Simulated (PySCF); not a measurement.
F$_{2}$Mn, sextet, geometry from GFN2-xTB (such geometries of metal compounds can be far from the true shape).

The PySCF input:
```python
from pyscf import gto, scf, dft

mol = gto.M(
    atom='''
Mn    0.009789    0.000267   -0.001718
F    -0.241809    1.281989   -1.098969
F     0.214616   -1.282730    1.103741
''',
    basis='sto-3g',
    charge=0,
    spin=5,
    verbose=4,
)

mf = dft.UKS(mol)
mf.xc = 'pbe0'
mf.kernel()
```

Task: What does this run give for the dipole moment, Mulliken (on the basis functions themselves) charges in atom order, nuclear repulsion energy?

Result: 
The dipole moment is 0.02 D and the Mulliken (on the basis functions themselves) charges in atom order comes out as Mn1 0.46, F2 -0.23, F3 -0.23. The nuclear repulsion energy is 152.1569 Eh.

These values belong to the state on which the SCF converged, which isn't shown to be the lowest.
